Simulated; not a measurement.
Program: an electronic-structure code. Geometries: PBE0-D4/def2-TZVP. ΔE: electronic, gas phase. CBS: MP2 limit from def2 TZ/QZ plus the TZ coupled-cluster correction, frozen cores. Functionals use def2-TZVPP. B3LYP here is the variant with VWN-RPA as its local correlation; programs differ in this. For Ga outer-core shells are correlated without core-valence functions, which leaves a few kJ/mol of doubt a bond. Scalar relativity is left out up to krypton. One conformer a species, not always the lowest.

`C[O][Ga]([NH2])[F]` + `CB(Cl)Cl` → `C[O][Ga]([CH3])[F]` + `NB(Cl)Cl`  (redistribution)

`C[O][Ga]([NH2])[F]`:

Cartesian coordinates in Å:
```
C 1.658 -0.197 -1.063
O 0.528 -0.711 -0.393
Ga -0.653 0.318 0.420
N -2.160 -0.288 1.189
F -0.348 2.045 0.367
H 2.567 -0.619 -0.623
H 1.728 0.895 -1.012
H 1.621 -0.488 -2.118
H -2.260 -1.262 1.421
H -2.681 0.306 1.811
```

`CB(Cl)Cl`:

Z-matrix (Å, degrees):
```
C
B 1 1.552
H 1 1.098 2 107.7
H 1 1.091 2 112.5 3 117.4
H 1 1.091 2 112.5 3 -117.5
Cl 2 1.751 1 121.2 3 -88.9
Cl 2 1.751 1 121.2 3 89.1
```

`C[O][Ga]([CH3])[F]`:

Z-matrix (Å, degrees):
```
C
O 1 1.404
H 1 1.095 2 110.0
H 1 1.095 2 109.8 3 -118.7
H 1 1.099 2 113.7 3 120.7
Ga 2 1.773 1 123.4 3 -118.5
F 6 1.752 2 110.2 1 179.3
C 6 1.944 2 128.7 1 -0.3
H 8 1.090 6 109.6 2 -146.2
H 8 1.092 6 109.6 2 95.1
H 8 1.090 6 111.2 2 -25.0
```

`NB(Cl)Cl`:

Cartesian coordinates in Å:
```
N -0.131 -0.261 0.754
B 0.093 0.186 -0.536
Cl 1.707 0.683 -1.036
Cl -1.233 0.262 -1.692
H -1.039 -0.552 1.072
H 0.603 -0.317 1.439
```

```csv
level,ΔE (kJ/mol),difference from CCSD(T)/CBS
PBE-D4,-79.5,-6.2
r2SCAN-D4,-76.5,-3.2
PBE0-D4,-78.2,-4.9
ωB97X-V,-73.5,-0.2
B2PLYP,-75.3,-2.0
PBE,-79.5,-6.2
r2SCAN,-76.4,-3.1
B3LYP,-78.6,-5.3
MP2/def2-TZVPP,-72.1,1.2
SCS-MP2/def2-TZVPP,-70.7,2.6
CCSD/def2-TZVPP,-71.5,1.8
CCSD(T)/def2-TZVPP,-71.9,1.4
HF/def2-QZVPP,-69.0,4.3
MP2/def2-QZVPP,-72.8,0.5
SCS-MP2/def2-QZVPP,-71.2,2.1
CCSD/CBS(def2),-72.9,0.4
CCSD(T)/CBS,-73.3,0
```

Largest T1 diagnostic among the species: 0.014.

CCSD(T)/CBS has its own doubt, a few kJ/mol and more with outer-core shells, so smaller differences from it don't rank the levels.

Wall times of runs on species here (6 to 11 atoms): PBE-D4/def2-TZVPP single point (4 runs), 1.4 to 4.3 s each on 2 to 4 threads; r2SCAN-D4/def2-TZVPP single point (4 runs), 2.9 to 7.5 s each on 2 to 4 threads; CCSD(T)/def2-TZVPP single point (4 runs), 7 to 28 s each on 2 to 4 threads, plus one NVIDIA H100 GPU for 3 of the runs; PBE0-D4/def2-TZVP vibrational analysis (3 runs), 52 to 88 s each on 2 to 4 threads, plus one NVIDIA H100 GPU for one of the runs. They ran on AMD EPYC 7R13 or Arm Neoverse V1. The hosts and some GPUs were shared with other jobs. The program was a development build.
